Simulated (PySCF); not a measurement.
Gas-phase reaction: Si2H6 + 2 SiO(OH)2 + 3 C4H6 (butadiene) ⇌ 4 H3SiOH + 2 C6H5OH (phenol)

Energies from PySCF, thermal terms from the rigid-rotor harmonic-oscillator model, ideal gas at 1 bar. † marks an energy on the PBE0/def2-TZVP geometry and frequencies. MP2 freezes the core. All species are closed-shell singlets. B3LYP is the form with VWN-RPA correlation. SiO(OH)2, H3SiOH: computed as isolated molecules; such fragments, hydroxides, amides, oligomers or adducts are transient or little studied in the gas. MP2 isn't extrapolated to the basis-set limit; its ΔH°(298 K) is -243.8 kJ in def2-SVP and -169.8 kJ in def2-TZVPP. The harmonic model lacks anharmonicity and excited electronic states, which grow with temperature; levels with a mode under 35 cm⁻¹ are left out. Internal rotation in Si2H6, SiO(OH)2, C4H6 (butadiene), H3SiOH, C6H5OH (phenol) is treated as a harmonic vibration of one conformer, which makes the entropy rough.

```csv
level,"ΔE electronic, kJ","ΔH°(298 K), kJ","ΔS°(298 K), J/K","ΔG°(1600 K), kJ"
B3LYP/def2-TZVP†,-86,-110,-32,-56
BLYP/def2-TZVP†,-41,-65,-32,-11
MP2/def2-SVP†,-220,-244,-32,-190
PBE/def2-TZVP†,-100,-124,-32,-70
PBE0/def2-SVP†,-245,-269,-32,-215
ωB97X-V/def2-TZVP†,-142,-166,-32,-112
```
ΔH° is lowest at PBE0/def2-SVP† and highest at BLYP/def2-TZVP†. No reference value is set beside these.
